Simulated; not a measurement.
Values are calculated unless marked as measured or tabulated.
Pu IV, 91 electrons, occupied as [Rn] 5f4.5 7s0.5 (fractional occupations, a model configuration). Level of theory: scalar-relativistic Kohn-Sham, r2SCAN, spin-unpolarised, spherical densities, finite nucleus; meta-GGA in the generalised Kohn-Sham scheme; Fermi nuclear charge, rms radius 5.8948 fm (a radial shooting solver on a logarithmic mesh with Libxc functionals).

X-ray form factor f0, the Fourier transform of the density (f0(0) = 91):

sin(theta)/lambda (1/angstrom),f0 (electrons)
0.05,90.012
0.1,87.300
0.15,83.446
0.2,79.054
0.25,74.575
0.3,70.287
0.4,62.741
0.5,56.545
0.6,51.329
0.8,42.862
1,36.378
1.25,30.148
1.5,25.182
2,18.203

Run time: the run behind this took 0.13 s (wall time) on one thread (processor not recorded).
